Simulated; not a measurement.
An input meant for Pd₂H₃⁺ (charge 1, singlet).

```yaml
crystal:
  periodic: [false, false, false]
  atoms:
    - {symbol: Pd, position_ang: [0.269242, -0.005424, -0.179941]}
    - {symbol: Pd, position_ang: [-1.004898, -1.038649, 1.799478]}
    - {symbol: H, position_ang: [0.323582, 1.440387, -1.058820]}
    - {symbol: H, position_ang: [0.464220, -1.284119, 1.020694]}
    - {symbol: H, position_ang: [-0.052146, 0.887806, -1.581402]}
basis:
  gaussian: {orbitals: STO-3G}
total_charge: 1
hamiltonian: {xc: {name: PBE1PBE}}
accuracy: high
```

```sh
$ dft run in.yaml --threads 4 --pin off --events-out ev --progress --plain --max-ram 3916MiB
```

Q: Predict how the program answers.

A: The input was rejected before any iteration. The method's name isn't one that the program takes here.
```
Error: YAML parse error: error: line 12 column 19: hamiltonian.xc: no functional is named "PBE1PBE"; the names, which are not case-sensitive, are SVWN5, SPW92, PBE, PBE0, PBEsol, revPBE, revPBE0, RPBE, rPW86-PBE, HSE06, wPBEh, LC-wPBE, HISS, HF, BLYP, B3LYP, B3LYP5, BHLYP, CAM-B3LYP, r2SCAN, r2SCANh, r2SCAN0, r2SCAN50, B97, wB97, wB97X, wB97X-V, B97M-V, wB97M-V, B2PLYP, B2GP-PLYP, PBE0-DH, PBE-QIDH
10 |   gaussian: {orbitals: STO-3G}
11 | total_charge: 1
12 | hamiltonian: {xc: {name: PBE1PBE}}
13 | accuracy: high
```

Time and hardware: the run behind this (5 atoms in its input) lasted 0.05 s of wall time on 4 threads of Intel Xeon 6975P-C. The host was shared, and the program was a development build.
